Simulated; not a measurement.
Species: Al3+. Configuration: 1s1.5 2s2 2p6 3p0.5 (fractional occupations, a model configuration). Calculated with a radial shooting solver on a logarithmic mesh with Libxc functionals: Dirac Kohn-Sham, PBE, spin-unpolarised, spherical densities, finite nucleus; open shells fill j = l - 1/2 first; Fermi nuclear charge, rms radius 3.061 fm.

Unscreened Slater integrals over Kohn-Sham orbitals (eV). Large and small components are both included. Empty in this configuration: 3p3/2.

integral,value
"F0(3p1/2,3p1/2)",11.293
"F0(3p1/2,2p3/2)",15.261
"G2(3p1/2,2p3/2)",1.1550
"F0(3p1/2,2p1/2)",15.268
"G0(3p1/2,2p1/2)",1.1819
"F0(3p1/2,2s1/2)",15.095
"G1(3p1/2,2s1/2)",0.91251
"F0(3p1/2,3p3/2)",11.282
"G2(3p1/2,3p3/2)",5.7962
"F0(2p3/2,2p3/2)",44.308
"F2(2p3/2,2p3/2)",20.315
"F0(2p3/2,2p1/2)",44.391
"G2(2p3/2,2p1/2)",20.326
"F0(2p3/2,2s1/2)",42.283
"G1(2p3/2,2s1/2)",25.133
"F0(2p3/2,3p3/2)",15.236
"F2(2p3/2,3p3/2)",2.7384
"G0(2p3/2,3p3/2)",1.1800
"G2(2p3/2,3p3/2)",1.1565
"F0(2p1/2,2p1/2)",44.474
"F0(2p1/2,2s1/2)",42.351
"G1(2p1/2,2s1/2)",25.134
"F0(2p1/2,3p3/2)",15.242
"G2(2p1/2,3p3/2)",1.1556
"F0(2s1/2,2s1/2)",40.965
"F0(2s1/2,3p3/2)",15.070
"G1(2s1/2,3p3/2)",0.91532
"F0(3p3/2,3p3/2)",11.272
"F2(3p3/2,3p3/2)",5.7915

Cost: the calculation behind this took 0.08 s (wall time) on one thread (processor not recorded).
